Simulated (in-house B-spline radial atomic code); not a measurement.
The numbers below are computed, except where a source is named.
# What the choice of pseudopotential does to G0W0 on PBE0: At²⁺

All numbers come from an all-electron radial atomic-structure program (B-spline basis), non-relativistic (model numbers for so heavy an element), configuration [Xe] 4f14 5d10 6s2 6p3, open shells at high spin. Semilocal Troullier-Martins pseudo-atoms, one channel per l, are made with PBE or LDA for several valence sets and radii, with or without a model core, and set against the all-electron atom. One channel fits only the lowest state of its l, so a second state of that l is approximate. All electrons give 6p up: PBE0 -25.059 eV, G0W0 -28.532 eV, 6s down: PBE0 -31.61 eV, G0W0 -35.27 eV. Potentials are made in the ion's own configuration unless the neutral atom is named, and a smooth local potential serves every l without a channel. Potentials that miss their own reference levels by more than 6 millihartree, or need radii over 3.5 bohr, are left out. Columns give pseudo minus all-electron, in eV; a dash marks a level in the core or of low weight.

```tsv
valence	made with	radii (bohr)	model core (bohr)	6p up PBE0	6p up G0W0	6s down PBE0	6s down G0W0
6s 6p	PBE	s 1.52 p 1.72 d 2.41	none	+0.04	+0.22	+0.31	+0.89
6s 6p	LDA	s 1.90 p 2.14 d 3.01	none	-0.30	-0.17	-0.09	+0.40
6s 6p	PBE	s 2.18 p 2.46 d 3.40	none	+0.05	+0.21	+0.32	+0.84
6s 6p	PBE	s 2.47 p 2.79 d 3.40	none	+0.05	+0.22	+0.28	+0.80
6s 6p	PBE	s 1.90 p 2.14 d 3.01	1.65	+0.16	+0.36	+0.46	+1.00
5d 6s 6p	PBE	s 1.52 p 1.72 d 0.77	none	-0.26	-0.52	+0.01	-0.50
5d 6s 6p	PBE	s 2.18 p 2.46 d 1.10	none	-0.26	-0.60	-0.01	-0.55
5d 6s 6p	LDA, neutral atom	s 2.52 p 2.90 d 1.25	none	-0.30	-0.70	-0.13	-0.72
5d 6s 6p	LDA, neutral atom	s 1.55 p 1.78 d 0.77	0.82	-0.26	-0.55	+0.06	-0.45
5d 6s 6p	PBE, neutral atom	s 1.94 p 2.23 d 0.96	0.82	-0.25	-0.59	-0.05	-0.60
5d 6s 6p	LDA, neutral atom	s 2.23 p 2.56 d 1.10	0.82	-0.24	-0.60	-0.05	-0.60
5d 6s 6p	LDA, neutral atom	s 2.52 p 2.90 d 1.25	0.82	-0.24	-0.63	-0.07	-0.65
5p 5d 6s 6p	PBE, neutral atom	s 2.23 p 0.98 d 1.10	none	-0.12	-0.04	-0.83	-2.09
5p 5d 6s 6p	LDA, neutral atom	s 2.23 p 0.98 d 1.10	0.68	-0.02	+0.09	-0.99	-2.26
```

How does the G0W0 shift of 6p up, which all sets hold, depend on the valence set?

Mean size: 5p 5d 6s 6p: 0.06 eV; 6s 6p: 0.24 eV; 5d 6s 6p: 0.60 eV. A larger valence set can do worse when it takes only part of a shell, whose exchange with the frozen rest is then left to the functional. The means mix radii and the functional used in making the potentials.

Run times: 14 timed runs behind this needed 21 to 63 s of wall time each (median 31 s), on one thread of various Arm Neoverse and Intel Xeon processors. The hosts were shared, so the times are rough.
